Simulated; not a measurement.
Results of a calculation; reference values are marked as such.
Species: the rubidium ion Rb3+. Configuration: [Ar] 3d10 4s1 4p4 4d1 (not the ground configuration).

Code: a radial shooting solver on a logarithmic mesh with Libxc functionals. Model: scalar-relativistic Kohn-Sham, BP86, spin-polarised, spherical densities, finite nucleus; open shells are filled with parallel spins first (spin-orbit coupling, left out, can overturn this in heavy ions); Fermi nuclear charge, rms radius 4.2036 fm.

Energy parts (hartree):
total: -2977.87848
kinetic: 3049.88071
electron-nucleus: -7127.88258
Hartree: 1200.41315
exchange-correlation: -100.28976

Orbitals (lengths in bohr, moments of r in powers of bohr; <r^-3> diverges for s and p1/2):
orbital  occ.  eigenvalue (hartree)      <r>  <r^-3>   <1/r>
1s up       1             -554.1460  0.04029       -   37.88
1s down     1             -554.1325  0.04029       -   37.88
2s up       1             -75.31696   0.1778       -   8.434
2s down     1             -75.30535   0.1778       -   8.434
2p up       3             -66.94334   0.1551    1645   8.242
2p down     3             -66.92932   0.1551    1645   8.242
3s up       1             -12.43742   0.5103       -   2.810
3s down     1             -12.41748   0.5100       -   2.810
3p up       3              -9.75079   0.5183   249.7   2.656
3p down     3              -9.72867   0.5177   249.9   2.658
3d up       5              -5.30590   0.5239   31.01   2.394
3d down     5              -5.27906   0.5215   31.15   2.400
4s up       1              -2.52319    1.373       -  0.9753
4s down     0              -2.36473    1.376       -  0.9785
4p up       3              -1.87318    1.538   31.20  0.8595
4p down     1              -1.71728    1.557   30.88  0.8527
4d up       1              -0.97094    2.063   2.472  0.6292
4d down     0              -0.84975    2.197   2.117  0.5908

The highest occupied level is 4d up at -26.421 eV. The configuration is held as typed, so some empty levels lie below it. The density falls to 0.001 e/bohr^3 at r = 3.45 bohr.

Run time: the run behind this needed 0.21 s (wall time) on one thread (processor not recorded).
